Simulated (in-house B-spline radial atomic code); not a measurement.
Ionisation energies with and without relativity, with size and susceptibility from the Dirac run. Dirac energy differences include first-order Breit, QED and recoil terms. NIST's values go from ground level to ground level; the uncertainty of those that are theory runs from under 0.1 % in few-electron ions to several per cent in heavy many-electron ones. Computed with a radial B-spline atomic code at the basis-set limit: non-relativistic Hartree-Fock and Dirac-Hartree-Fock, averages of the configuration (point nuclei without relativity, finite nuclei with it).

For ions that NIST doesn't list, the configuration is carried over from the isoelectronic series.

```csv
ion,configuration,configuration after,ionisation non-relativistic (eV),ionisation Dirac Breit and QED (eV),tabulated value (eV),tabulated kind,radius at density 0.001 (bohr),diamagnetic susceptibility (10⁻⁶ cm³/mol)
Al2+,[Ne] 3s1,[He] 2s2 2p6,28.04,28.08,28.44764,measured,3.395,-7.3908
Se2+,[Ar] 3d10 4s2 4p2,[Ar] 3d10 4s2 4p1,30.16,30.20,31.697,measured,3.604,-19.161
Rh2+,[Kr] 4d7,[Kr] 4d6,31.18,30.70,31.06,semi-empirical,3.38,-24.129
Sn2+,[Kr] 4d10 5s2,[Kr] 4d10 5s1,27.44,28.52,30.506,measured,3.751,-27.59
Xe2+,[Kr] 4d10 5s2 5p4,[Kr] 4d10 5s2 5p3,30.67,30.84,31.05,semi-empirical,3.886,-34.281
Nd2+,[Xe] 4f4,[Xe] 4f3,?,?,?,semi-empirical,?,?
Pb2+,[Xe] 4f14 5d10 6s2,[Xe] 4f14 5d10 6s1,?,?,?,measured,?,?
Lv2+,[Rn] 5f14 6d10 7s2 7p2,[Rn] 5f14 6d10 7s2 7p1,22.50,24.25,-,-,4.17,-55.291
```

Question: Fill in the row of Nd2+.

Answer: ionisation non-relativistic (eV): 22.05; ionisation Dirac Breit and QED (eV): 18.68; tabulated value (eV): 22.09; radius at density 0.001 (bohr): 3.578; diamagnetic susceptibility (10⁻⁶ cm³/mol): -33.099.

Question: Fill in the row of Pb2+.

Answer: ionisation non-relativistic (eV): 26.10; ionisation Dirac Breit and QED (eV): 29.78; tabulated value (eV): 31.9373; radius at density 0.001 (bohr): 3.728; diamagnetic susceptibility (10⁻⁶ cm³/mol): -36.468.

Cost: 32 timed runs behind this needed 0.02 to 2.2 s of wall time each (median 0.43 s), on one thread (processor not recorded).
